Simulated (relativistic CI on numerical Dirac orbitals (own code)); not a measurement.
## Inner-shell lines of Sr14+

Method of calculation: Dirac-Coulomb-Breit CI, separate exchange-only KLI orbitals for each configuration, a model potential for QED, valence Slater integrals scaled by 0.85 (own radial code, finite nucleus).

Configuration list (outside the closed core 1s2 2s2 3s2 3p6): 2p6.3d6, 2p5.3d7, 2p5.3d6.4s. Levels of other configurations are missing.

The table holds the strongest lines. The upper levels have an inner-shell vacancy. Auger decay, open to those above the ionisation limit, is not computed, and radiative decays to configurations outside the model are missing too. Absolute energies can be off by a few tenths of a per cent, so close lines can change order. LS names give the leading component, which can be well under half, for lower levels too. Brackets number the levels in order of energy.

```csv
E (eV),Upper,Lower,A (s⁻¹),gA (s⁻¹)
1841.15,2p5.3d7 1D°_2 [104],2p6.3d6 1D_2 [33],4.45e+13,2.23e+14
1842.56,2p5.3d7 1I°_6 [72],2p6.3d6 1I_6 [18],2.13e+13,2.77e+14
1844.49,2p5.3d7 3H°_6 [66],2p6.3d6 3H_6 [7],3.74e+13,4.86e+14
1844.50,2p5.3d7 3F°_4 [64],2p6.3d6 3H_4 [6],4.32e+13,3.89e+14
1845.65,2p5.3d7 5D°_4 [48],2p6.3d6 5D_4 [1],2.61e+13,2.35e+14
1845.93,2p5.3d7 3D°_3 [100],2p6.3d6 3F_4 [28],4.68e+13,3.27e+14
1846.52,2p5.3d7 3D°_2 [103],2p6.3d6 3F_3 [30],5.08e+13,2.54e+14
1846.68,2p5.3d7 3G°_4 [80],2p6.3d6 3G_5 [13],3.57e+13,3.21e+14
1846.73,2p5.3d7 3G°_5 [73],2p6.3d6 3H_6 [7],4.09e+13,4.49e+14
1847.39,2p5.3d7 5P°_3 [52],2p6.3d6 5D_4 [1],3.34e+13,2.34e+14
1847.55,2p5.3d7 5P°_2 [59],2p6.3d6 5D_3 [2],4.39e+13,2.19e+14
1847.82,2p5.3d7 1F°_3 [105],2p6.3d6 1G_4 [32],5.42e+13,3.79e+14
1849.02,2p5.3d7 1H°_5 [92],2p6.3d6 1I_6 [18],6.84e+13,7.52e+14
1849.73,2p5.3d7 3F°_4 [84],2p6.3d6 3H_5 [8],6.73e+13,6.06e+14
1852.30,2p5.3d7 3G°_3 [89],2p6.3d6 3H_4 [6],5.62e+13,3.93e+14
1906.18,2p5.3d7 1G°_4 [138],2p6.3d6 1G_4 [32],2.49e+13,2.24e+14
1906.72,2p5.3d7 3G°_5 [110],2p6.3d6 3H_6 [7],2.36e+13,2.59e+14
1907.88,2p5.3d7 1I°_6 [122],2p6.3d6 1I_6 [18],2.33e+13,3.03e+14
1908.76,2p5.3d7 3D°_3 [140],2p6.3d6 1G_4 [32],3.06e+13,2.14e+14
1913.06,2p5.3d7 3G°_5 [134],2p6.3d6 1I_6 [18],4.45e+13,4.90e+14
```

The run behind this took 1.6 s on one thread (processor not recorded).
